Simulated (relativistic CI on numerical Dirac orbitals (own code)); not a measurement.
Radial Dirac CI calculation of Ts II.

Command:

```sh
python run_levels.py task.json out
```

Input:

```
atom Ts  Z=117  charge=1  electrons=116
nucleus A=294  rms_radius_fm=612.8898
hamiltonian dirac-coulomb  breit=on  qed=on  c_scale=1
orbitals kli  potential=per-configuration
slater_scale 1
correlation none
mixing on
grid step=0.0125 r_max=161.8
scf mixing=0.4 start=green max_iterations=71 tolerance=2e-08 node_fill=0.05
configurations
  [Rn] 5f14 6d10 7s2 7p4
end
```

Output:

```
SCF 1: [Rn] 5f14 6d10 7s2 7p4
 iter      energy (Ha)   residual   last orbital (Ha)
    1    -40864.479147   1.32e+00     -0.77553
    2    -40874.333754   5.80e-01     -0.61758
    3    -40875.470311   2.14e-01     -0.61611
    4    -40875.627064   1.90e-02     -0.65234
    5    -40875.625780   1.03e-02     -0.64700
    6    -40875.627180   2.77e-03     -0.64892
    7    -40875.627654   2.08e-04     -0.64998
    8    -40875.627636   1.10e-05     -0.64989
    9    -40875.627640   5.45e-06     -0.64990
   10    -40875.627641   1.02e-07     -0.64990
   11    -40875.627641   2.01e-08     -0.64990
   12    -40875.627641   2.57e-09     -0.64990
orbital energies (Ha): 6s -3.6469  6p1/2 -4.6338  6p3/2 -3.9922  6d3/2 -2.1267  6d5/2 -1.8643  7s -0.6967  7p1/2 -0.7321  7p3/2 -0.6499
configuration averages (Ha): Dirac-Coulomb, Breit, QED
  7p4                         -40875.627641   46.573555   18.887265
levels: no., configuration, term, J, E (cm-1), weight
   1 7p4                    3P   2                0.0  0.84
   2 7p4                    3P   0             9445.8  0.68
   3 7p4                    3P   1            14678.0  1.00
   4 7p4                    1D   2            22113.5  0.84
   5 7p4                    1S   0            44531.6  0.68
lowest total energy -40810.230178 Ha
end: converged
```

Against the reference input this run has: nuclear radius 612.8898 fm. The reference run ends at -53330.102769 Ha with Breit and QED terms. The iteration limit was 71 against 150. With a changed speed of light or nuclear radius the levels are not those of the real ion, and the QED model is not rescaled. This setting is bad on purpose; its numbers may not be properties of the ion.

With so few configurations and no correlation, terms lie too far apart (by 10 to 50 % or more near neutrality), their order can be wrong, and levels of other configurations are missing.
